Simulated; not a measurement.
Removal energies from the nobelium ion No6+, [Hg] 5f12 6p4, by Delta-SCF beside the eigenvalue of the level emptied. All-electron calculation, non-relativistic Kohn-Sham, PBE, spin-polarised, spherical densities, point nucleus. Program: a radial shooting solver on a logarithmic mesh with Libxc functionals. Open shells are filled with parallel spins first.

[
 {"removed from": "6p", "final configuration": "[Hg] 5f12 6p3", "Delta-SCF (eV)": "98.605", "-eigenvalue (eV)": "91.674"},
 {"removed from": "5f", "final configuration": "[Hg] 5f11 6p4", "Delta-SCF (eV)": "104.63", "-eigenvalue (eV)": "94.460"},
 {"removed from": "6s", "final configuration": "[Xe] 4f14 5d10 5f12 6s1 6p4", "Delta-SCF (eV)": "118.60", "-eigenvalue (eV)": "111.15"},
 {"removed from": "5d", "final configuration": "[Xe] 4f14 5d9 5f12 6s2 6p4", "Delta-SCF (eV)": "243.48", "-eigenvalue (eV)": "231.94"}
]

Timing: 5 timed runs behind this needed 0.22 to 0.24 s of wall time each (median 0.23 s), on one thread (processor not recorded).
